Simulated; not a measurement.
The numbers below are computed, except where a source is named.
The technetium ion Tc2+, 41 electrons, occupied as [Kr] 4d4 5p1 (not the ground configuration). Level of theory: scalar-relativistic Kohn-Sham, SCAN, spin-polarised, spherical densities, finite nucleus; open shells are filled with parallel spins first (spin-orbit coupling, left out, can overturn this in heavy ions); meta-GGA in the generalised Kohn-Sham scheme; Fermi nuclear charge, rms radius 4.4112 fm (a radial shooting solver on a logarithmic mesh with Libxc functionals).

Unscreened Slater integrals over Kohn-Sham orbitals (cm^-1). They are taken over the spin-up orbitals.

| integral | value |
|---|---|
| F0(5p,5p) | 61606 |
| F2(5p,5p) | 33571 |
| F0(5p,4d) | 75363 |
| F2(5p,4d) | 24234 |
| G1(5p,4d) | 10524 |
| G3(5p,4d) | 8926.9 |
| F0(5p,4p) | 77942 |
| F2(5p,4p) | 18612 |
| G0(5p,4p) | 3850.9 |
| G2(5p,4p) | 4996.2 |
| F0(5p,4s) | 78673 |
| G1(5p,4s) | 5477.9 |
| F0(4d,4d) | 129110 |
| F2(4d,4d) | 65013 |
| F4(4d,4d) | 42578 |
| F0(4d,4p) | 145380 |
| F2(4d,4p) | 71665 |
| G1(4d,4p) | 89429 |
| G3(4d,4p) | 54696 |
| F0(4d,4s) | 150050 |
| G2(4d,4s) | 64808 |
| F0(4p,4p) | 169760 |
| F2(4p,4p) | 89672 |
| F0(4p,4s) | 177450 |
| G1(4p,4s) | 120830 |
| F0(4s,4s) | 186450 |

Derived for the open shells (J is the average intra-shell exchange parameter used in DFT+U). 4d: Racah B = F2/49 - 5 F4/441 = 844.0 cm^-1, C = 35 F4/441 = 3379 cm^-1, C/B = 4.00, F4/F2 = 0.655, J = (F2 + F4)/14 = 7685 cm^-1. 5p: J = F2/5 = 6714 cm^-1.

Run time: the run behind this took 0.21 s on one thread of AMD EPYC 7R43. The host was shared, so the time is rough.
